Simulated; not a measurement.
Es44+, configuration [Kr] 4d10 4f9 (the NIST ground configuration).

Calculated with a radial shooting solver on a logarithmic mesh with Libxc functionals: scalar-relativistic Kohn-Sham, LB94 model potential, spin-polarised, spherical densities, finite nucleus; open shells are filled with parallel spins first (spin-orbit coupling, left out, can overturn this in heavy ions); Fermi nuclear charge, rms radius 5.85 fm (estimated from 0.836 A^(1/3) + 0.57 fm).

Energy parts (hartree):
part                   energy
kinetic            39962.5496
electron-nucleus  -80229.2757
Hartree             8085.3538
(The LB94 potential has no energy functional, so no total or exchange-correlation energy is given.)

Orbitals (lengths in bohr, moments of r in powers of bohr; <r^-3> diverges for s and p1/2; r(max) is where P^2 peaks; r(90%) holds 90 % of the orbital's charge):
| orbital | occ. | eigenvalue (hartree) | r(max) | r(90%) | <r^-3> | <r^2> |
|---|---|---|---|---|---|---|
| 1s up | 1 | -5190.319 | 0.007057 | 0.0227 | - | 0.0002107 |
| 1s down | 1 | -5190.319 | 0.007057 | 0.0227 | - | 0.0002107 |
| 2s up | 1 | -1053.488 | 0.04291 | 0.0801 | - | 0.003113 |
| 2s down | 1 | -1053.498 | 0.04291 | 0.0801 | - | 0.003113 |
| 2p up | 3 | -863.7990 | 0.03752 | 0.0797 | 65770 | 0.002904 |
| 2p down | 3 | -863.8078 | 0.03752 | 0.0797 | 65760 | 0.002904 |
| 3s up | 1 | -320.6484 | 0.1220 | 0.193 | - | 0.01987 |
| 3s down | 1 | -320.6070 | 0.1220 | 0.193 | - | 0.01985 |
| 3p up | 3 | -268.7584 | 0.1266 | 0.205 | 16550 | 0.02190 |
| 3p down | 3 | -268.6926 | 0.1265 | 0.205 | 16570 | 0.02187 |
| 3d up | 5 | -228.9449 | 0.1038 | 0.193 | 1712 | 0.01831 |
| 3d down | 5 | -228.9043 | 0.1037 | 0.193 | 1714 | 0.01828 |
| 4s up | 1 | -129.1716 | 0.2672 | 0.394 | - | 0.08637 |
| 4s down | 1 | -128.7829 | 0.2672 | 0.395 | - | 0.08647 |
| 4p up | 3 | -111.6364 | 0.2874 | 0.428 | 4879 | 0.1006 |
| 4p down | 3 | -111.2761 | 0.2875 | 0.428 | 4861 | 0.1008 |
| 4d up | 5 | -96.19404 | 0.2869 | 0.443 | 482.9 | 0.1048 |
| 4d down | 5 | -95.84036 | 0.2871 | 0.443 | 481.1 | 0.1050 |
| 4f up | 7 | -81.28385 | 0.2394 | 0.426 | 117.2 | 0.09169 |
| 4f down | 2 | -80.93464 | 0.2392 | 0.427 | 117.4 | 0.09187 |

The highest occupied level is 4f down at -2202.3 eV. Summed over all electrons, <r^2> = 3.030 bohr^2, which gives a Langevin (diamagnetic) susceptibility term of -2.4 x 10^-6 cm^3/mol. The density falls to 0.001 e/bohr^3 at r = 0.92 bohr. The spin density at the nucleus is -52.6 e/bohr^3 (1s 0.4, 2s 12.8, 3s -178.4, 4s 112.7). The electron density at the nucleus is 1.255e+07 e/bohr^3 (large components only). For comparison, the ionisation energy in NIST's Atomic Spectra Database is 2130 eV (theoretical). In exact Kohn-Sham theory the highest level is minus the ionisation energy, but local and semilocal functionals leave it too shallow, through self-interaction and a potential that decays too fast; potentials with the right tail come closer.

The calculation behind this took 0.28 s (wall time) on one thread (processor not recorded).
